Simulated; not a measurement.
Total energies of Cu(CO)I (CuCIO) from the program at r2SCAN-D4/def2-TZVP, gas phase (1 Eh = 27.2114 eV = 2625.5 kJ/mol). The reference geometry is relaxed at PBE0-D4/def2-SVP.

```xyz
4

Cu    0.3239    0.2812    0.4188
C    -0.6732   -0.5688   -0.8581
O    -1.2878   -1.0946   -1.6460
I     1.6371    1.3822    2.0854
```

```tsv
state	geometry	energy (Eh)
charge 0 singlet	reference	-2051.74583
charge 1 doublet	reference	-2051.41121
free Cu atom (doublet)	–	-1640.46806
free C atom (triplet)	–	-37.83292
free O atom (triplet)	–	-75.05861
free I atom (doublet)	–	-297.79508
```

In the def2 sets I takes a core potential; there is no spin–orbit coupling.

(1) Work out the vertical ionisation energy to the doublet.

(2) What is the binding energy per atom against free atoms?

(1) E(charge 1 doublet) − E(charge 0 singlet) = -2051.41121 − (-2051.74583) = 0.33462 Eh = 9.11 eV. For comparison, −ε of the highest occupied level is 6.26 eV at this level, 2.85 eV less.

(2) Atoms: 1 × (-1640.46806) + 1 × (-37.83292) + 1 × (-75.05861) + 1 × (-297.79508) = -2051.15467 Eh. Binding: -2051.15467 − (-2051.74583) = 0.59116 Eh = 16.09 eV, or 4.02 eV for each of 4 atoms (no zero-point energy, no counterpoise term).

Timing: of two timed runs behind this (r2SCAN-D4/def2-TZVP single point; inputs of 4 atoms), the shorter took 2.2 s of wall time and the longer 43 s, on 4 threads of AMD EPYC 7B13. Launch command: `dft run in.yaml --threads 4 --pin off --events-out ev --progress --plain --max-ram 3916MiB`. The hosts were shared, so the times are rough. The program was a development build.
